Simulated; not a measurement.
All-electron atom: F+ in 1s1 2s2 2p5 (not the ground configuration). Calculated with a radial shooting solver on a logarithmic mesh with Libxc functionals: Dirac Kohn-Sham, PBEsol, spin-unpolarised, spherical densities, point nucleus; open shells fill j = l - 1/2 first.

X-ray form factor f0, the Fourier transform of the density (f0(0) = 8):

| sin(theta)/lambda (1/angstrom) | f0 (electrons) |
|---|---|
| 0.05 | 7.872 |
| 0.1 | 7.505 |
| 0.15 | 6.949 |
| 0.2 | 6.271 |
| 0.25 | 5.539 |
| 0.3 | 4.809 |
| 0.4 | 3.506 |
| 0.5 | 2.511 |
| 0.6 | 1.820 |
| 0.8 | 1.080 |
| 1 | 0.789 |
| 1.25 | 0.647 |
| 1.5 | 0.568 |
| 2 | 0.431 |

Cost: the calculation behind this took 0.08 s of wall time on one thread of Arm Neoverse N1. The host was shared with other jobs, which can slow a run.
